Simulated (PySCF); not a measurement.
I₂Pb, charge +1, doublet, at a GFN2-xTB geometry (such geometries of metal compounds can be far from the true shape) (a state made from the parent by changing its charge; the spin is typed, not shown lowest) (core potentials on I, Pb).

The PySCF input:
```python
from pyscf import gto, scf, dft, solvent

mol = gto.Mole()
mol.atom = '''
    Pb    0.02578646    0.00851649    1.23032044
    I     0.85512609   -1.53936970   -0.95948795
    I    -0.89502213    1.52619324   -0.94402670
'''
mol.basis = 'def2-svp'
mol.ecp = {'I': 'def2-svp', 'Pb': 'def2-svp'}
mol.charge = 1
mol.spin = 1
mol.verbose = 3
mol.build()

mf = dft.UKS(mol)
mf.xc = 'b3lyp'
mf = mf.PCM()
mf.with_solvent.method = 'IEF-PCM'
mf.with_solvent.eps = 35.688
mf.with_solvent.lebedev_order = 11
mf.kernel()
```

Task: Estimate the Mulliken (on the basis functions themselves) charges in atom order that B3LYP/def2-SVP, IEF-PCM(acetonitrile) (PySCF) returns for this input.

Result: Pb1 0.93, I2 0.03, I3 0.03

Task: Estimate the nuclear repulsion energy that B3LYP/def2-SVP, IEF-PCM(acetonitrile) returns for this input.

Result: 301.0684 Eh

Task: Estimate the number of basis functions that B3LYP/def2-SVP, IEF-PCM(acetonitrile) returns for this input.

Result: 78

Task: What total energy does B3LYP/def2-SVP, IEF-PCM(acetonitrile) give?

Result: -788.4257 Eh

These values belong to the state on which the SCF converged, which isn't shown to be the lowest.
